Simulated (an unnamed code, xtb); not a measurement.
One start, two levels: ZrF3Cl, start shape: square planar, trans Cl/F, F/F.

```xyz
5

Zr    -0.0823     0.0149     0.0227
F     -0.2003     1.6587    -1.4861
F     -2.2041     0.3999     0.6079
F      0.0356    -1.6289     1.5315
Cl     2.4510    -0.4447    -0.6760
```
Charge 0, spin multiplicity 1.

With GFN2-xTB as run in xtb the first stationary point (saddle of order 2, 132i, 57i cm⁻¹; C2v, square planar, trans Cl/F, F/F, probably held by the symmetry of the start) lies 59.4 kcal/mol below the start; after following the imaginary mode down by a further 35.0 kcal/mol, the intended bonds are there, in a shape that is tetrahedral; point group C3v.

**Question.** What does B3LYP (VWN5)/def2-TZVP with def2 ECPs, restricted in the unnamed code give from the same start?

**Answer.** The same connectivity: the first stationary point (saddle of order 1 or more (164i, 35i cm⁻¹; values under 40i may be noise); C2v, square planar, trans Cl/F, F/F, probably held by the symmetry of the start) lies 69.2 kcal/mol below the start; after following the imaginary mode down by a further 48.9 kcal/mol, the intended bonds are there, in a shape that is tetrahedral; point group C3v.
Bonds (Å): Zr1–F2 1.901, Zr1–F3 1.901, Zr1–F4 1.901, Zr1–Cl5 2.357; angles (°): F2–Zr1–F3 109.0, F2–Zr1–F4 109.0, F2–Zr1–Cl5 110.0, F3–Zr1–F4 109.0, F3–Zr1–Cl5 110.0, F4–Zr1–Cl5 110.0.  Bonds are judged by distance (1.2 times the sum of covalent radii, 1.32 for bridging hydrogen, 1.5 where pieces are held stiffly; atoms across a flat four-ring of two O, N, S or halogen bridges, and doubly bridged s-block atoms, are not joined).
